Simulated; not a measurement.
Consider the formal exchange of groups at the Sb–B bond: `C[BH][SbH2]` + `NC[SiH3]` → `N[CH]([SiH3])[SbH2]` + `BC`.

Isolated molecules relaxed with PBE0-D4/def2-TZVP; ΔE leaves out vibrations. CBS: MP2 limit from def2 TZ/QZ plus the TZ coupled-cluster correction, frozen cores. This one scheme is used for every species. Functionals use def2-TZVPP. B3LYP here is the variant with VWN-RPA as its local correlation; programs differ in this. def2 core potentials past Kr. For Sb outer-core shells are correlated without core-valence functions, which leaves a few kJ/mol of doubt a bond. One conformer a species, not always the lowest.

```csv
level,ΔE (kcal/mol),difference from CCSD(T)/CBS
PBE-D4,9.7,0.9
PBE0-D4,10.5,1.7
B3LYP-D4,8.7,-0.1
ωB97X-V,9.7,0.9
ωB97M-V,9.3,0.5
PBE,10.9,2.1
PBE0,11.6,2.8
B3LYP,10.7,1.9
HF/def2-TZVPP,12.2,3.4
MP2/def2-TZVPP,8.1,-0.7
CCSD(T)/def2-TZVPP,9.1,0.3
HF/def2-QZVPP,12.0,3.2
MP2/def2-QZVPP,7.9,-0.9
SCS-MP2/def2-QZVPP,8.0,-0.8
HF/CBS(def2),12.0,3.2
CCSD/CBS(def2),9.5,0.7
CCSD(T)/CBS,8.8,0
```

Largest T1 diagnostic among the species: 0.014.

The D4 term adds −2.0 kcal/mol with B3LYP and −1.1 kcal/mol with PBE0; it sums over pairs of atoms, weighted by their polarisabilities, and B3LYP, whose exchange is more repulsive, gets the larger term. In def2-TZVPP, CCSD(T) changes the Hartree–Fock value by −3.1 kcal/mol (the triples alone add −0.7 kcal/mol) and MP2 changes it by −4.1 kcal/mol.

CCSD(T)/CBS has its own doubt, a few kJ/mol and more with outer-core shells, so smaller differences from it don't rank the levels.

Wall times of runs on species here (7 to 12 atoms): PBE-D4/def2-TZVPP single point (4 runs), 1.5 to 2.8 s each on 2 to 4 threads; PBE0-D4/def2-TZVP vibrational analysis (3 runs), 38 s to 1.9 min each on 2 threads. They ran on Arm Neoverse V1 or Arm Neoverse V2 (where recorded). Some hosts were shared, so the times are rough. The program was a development build.
